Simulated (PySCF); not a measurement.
Polarisability and C₆ of Po⁴⁷⁺ (polonium, charge +47)

[Kr] 4d1, 2D determinant. All numbers are calculated (PySCF 2.14, no relativity, point nucleus, in an uncontracted even-tempered set (17 s from 5.6 bohr⁻², ratio 2.5; 12 p from 7.3 bohr⁻², ratio 2.5; 8 d from 7.3 bohr⁻², ratio 2.5; 4 f from 30 bohr⁻², ratio 2.7; 3 g from 45 bohr⁻², ratio 2.7)). Coupled (time-dependent) response in atomic units; α is the mean over directions.

```json
{"method": "UHF", "mean α (bohr³)": "0.03345", "α xx, yy, zz": "0.03244, 0.03244, 0.03547", "C₆ (like pair)": "0.008525", "S(−4)": "0.0004514"}
```

S(−4) is the Cauchy moment in α(ω) = α(0) + S(−4) ω² + …

Spin-orbit coupling is absent.

α(iu) at UHF:

```json
{"u (hartree)": "0", "α(iu) (bohr³)": "0.03345"}
{"u (hartree)": "1.00", "α(iu) (bohr³)": "0.03301"}
{"u (hartree)": "2.00", "α(iu) (bohr³)": "0.03175"}
{"u (hartree)": "4.00", "α(iu) (bohr³)": "0.02765"}
{"u (hartree)": "6.00", "α(iu) (bohr³)": "0.02298"}
{"u (hartree)": "8.00", "α(iu) (bohr³)": "0.01885"}
{"u (hartree)": "10.0", "α(iu) (bohr³)": "0.01556"}
{"u (hartree)": "15.0", "α(iu) (bohr³)": "0.01037"}
{"u (hartree)": "20.0", "α(iu) (bohr³)": "0.007652"}
{"u (hartree)": "30.0", "α(iu) (bohr³)": "0.005046"}
{"u (hartree)": "50.0", "α(iu) (bohr³)": "0.003032"}
```

For an ion, C₆ is the dispersion term alone; charge-induced terms of lower order in 1/R come first.

The components differ because the open shell of this determinant is not spherical; for a pure term their mean is the scalar polarisability.

A non-relativistic calculation at this Z misses sizeable relativistic shifts. Spin-orbit coupling, absent here, splits the open shell strongly.
